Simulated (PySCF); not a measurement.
Members of one family of related compounds. Method used: TDDFT wB97X-D/def2-SVPD, vertical, gas phase, core orbitals frozen in the response in PySCF 2.14.0, density-fitted response routines. Geometries: GFN2-xTB; one conformer of each isolated species. Triplets are in the Tamm–Dancoff approximation. 'Strongest' means the level of largest summed f among the lowest 8 singlets; it needn't be the same kind of state in each.

Task: Rank by computed HOMO energy, lowest first.
A. `C[P@](=O)(O)C(F)(F)F`
B. `CC#C[P@@](C)(=O)O`
C. `C[P@@](=O)(O)CC(F)(F)F`
D. `C#CC[P@@](C)(=O)O`

Result: A (-10.71 eV), C (-10.31 eV), B (-9.84 eV), D (-9.56 eV).

```
                SMILES  HOMO (eV)  strongest (eV)  LUMO (eV)  f (S1)  S1 (eV)      S1 mainly
  C[P@](=O)(O)C(F)(F)F     -10.71            8.51       1.74   0.005     8.05      H→L (65%)
C[P@@](=O)(O)CC(F)(F)F     -10.31            8.43       1.83   0.046     8.04      H→L (81%)
     CC#C[P@@](C)(=O)O      -9.84            7.84       1.69   0.000     6.10      H→L (52%)
     C#CC[P@@](C)(=O)O      -9.56            8.09       1.93   0.001     6.63  H-1→L+1 (41%)
```

H and L stand for HOMO and LUMO.

Run times: 4 timed runs behind this (TDDFT wB97X-D/def2-SVPD; inputs of 12 to 15 atoms) took 35 s to 2.6 min of wall time each, on one thread of Arm Neoverse V2 (where recorded). Some hosts were shared, so the times are rough.
